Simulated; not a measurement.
Consider the formal exchange of groups at the Hf–Br bond: `[CH3][Hf]([F])([F])[Br]` + CH₄ → `[CH3][Hf]([CH3])([F])[F]` + HBr.

Computed with an electronic-structure code on PBE0-D4/def2-TZVP structures; ΔE is electronic, products minus reactants. CCSD(T)/CBS adds triple-zeta CCSD(T) − MP2 to the extrapolated MP2 energy (def2 sets, frozen cores). This one scheme is used for every species. Functionals use def2-TZVPP. Elements past krypton have def2 core potentials. For Br, Hf outer-core shells are correlated without core-valence functions, which leaves a few kJ/mol of doubt a bond. Scalar relativity is left out up to krypton.

```csv
level,ΔE (eV)
revPBE-D4,2.14
r2SCAN0-D4,2.28
BHLYP-D4,2.30
MP2/def2-TZVPP,2.29
```

Task: What does CCSD(T)/CBS give? (Estimate.)

Result: the program gave: +2.22 eV. The listed levels differ from it by -0.08, 0.06, 0.08, 0.07 eV.

Largest T1 diagnostic among the species: 0.015.

In def2-TZVPP, CCSD(T) changes the Hartree–Fock value by −0.18 eV (the triples alone add +0.00 eV) and MP2 changes it by −0.11 eV. From BLYP to BHLYP (50 % exact exchange), in def2-TZVPP and without D4, ΔE moves by +0.12 eV.

CCSD(T)/CBS has its own doubt, a few kJ/mol and more with outer-core shells, so smaller differences from it don't rank the levels.

Wall times of runs on species here (2 to 11 atoms): revPBE-D4/def2-TZVPP single point (4 runs), 0.25 to 2.1 s each; CCSD(T)/def2-TZVPP single point (4 runs), 0.55 s to 4.7 min each. They ran on 2 to 4 threads of various AMD EPYC and Arm Neoverse processors (where recorded). Some hosts were shared, and the program was a development build.
